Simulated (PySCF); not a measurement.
**Finite-field polarisability of Te+ (tellurium, charge +1)**

[Kr] 4d10 5s2 5p3, high-spin 4S determinant. All numbers are calculated (PySCF 2.14, scalar relativity through the core potential, in aug-cc-pVDZ-PP with ECP28MDF). Frozen: 4s2 4p6 4d10. Energy changes in a uniform field (μhartree):

```tsv
axis	F (au)	HF	MP2	CCSD	CCSD(T)
x	0.003	-102.282	-100.195	-99.778	-99.902
x	0.006	-409.194	-400.848	-399.181	-399.675
```

(1) Derive α along x at CCSD(T) from the two fields.

(2) And the mean polarisability at each level?

A double-zeta set is small for polarisabilities.

## Answers

(1) With ΔE = −αF²/2 − γF⁴/24, α = −(16 ΔE(F) − ΔE(2F))/(6F²) = 22.20 bohr³.

(2) HF 22.73, MP2 22.26, CCSD 22.17, CCSD(T) 22.20 bohr³.
